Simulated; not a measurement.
The mercury ion Hg+, 79 electrons, occupied as [Xe] 4f14 5d9.5 6s1.5 (fractional occupations, a model configuration). All-electron calculation, Dirac Kohn-Sham, PBE, spin-unpolarised, spherical densities, point nucleus; open shells are shared between the two j in proportion to 2j + 1. Program: a radial shooting solver on a logarithmic mesh with Libxc functionals.

Normalised radial functions P(r) = r R(r) (large component), r in bohr:

r	5p1/2	5p3/2	6p1/2
0.002538	0.0279	0.0085	0.0075
0.003468	0.0400	0.0148	0.0108
0.004737	0.0578	0.0255	0.0156
0.006472	0.0839	0.0431	0.0226
0.008842	0.1208	0.0710	0.0326
0.01208	0.1701	0.1124	0.0458
0.0165	0.2296	0.1688	0.0619
0.02254	0.2876	0.2342	0.0775
0.0308	0.3167	0.2883	0.0852
0.04208	0.2714	0.2895	0.0729
0.05748	0.1069	0.1834	0.0284
0.07853	-0.1668	-0.0518	-0.0454
0.1073	-0.4121	-0.3261	-0.1111
0.1466	-0.3798	-0.4073	-0.1010
0.2002	0.0550	-0.0945	0.0178
0.2735	0.5698	0.4337	0.1543
0.3737	0.5397	0.5910	0.1354
0.5065	-0.1752	0.0560	-0.0686
0.6919	-0.9852	-0.7699	-0.2634
0.9453	-1.1764	-1.1418	-0.2046
1.291	-0.7758	-0.8787	0.1073
1.764	-0.3090	-0.4126	0.4515
2.41	-0.0720	-0.1177	0.6242
3.293	-0.0087	-0.0185	0.5655
4.498	-0.0005	-0.0014	0.3598
6.146	0.0000	0.0000	0.1496
8.396	0.0000	0.0000	0.0361
11.47	0.0000	0.0000	0.0044

5p1/2: eigenvalue -90.665 eV, 3 radial nodes at r = 0.0656, 0.194, 0.477 bohr, <r> = 0.971 bohr, 90 % of the charge inside 1.40 bohr. 5p3/2: eigenvalue -72.339 eV, 3 radial nodes at r = 0.0741, 0.212, 0.517 bohr, <r> = 1.07 bohr, 90 % of the charge inside 1.55 bohr. 6p1/2 (empty): eigenvalue -8.748 eV, 4 radial nodes at r = 0.0655, 0.193, 0.464, 1.18 bohr, <r> = 3.13 bohr, 90 % of the charge inside 4.68 bohr.

Run time: the run behind this took 0.24 s of wall time on one thread (processor not recorded).
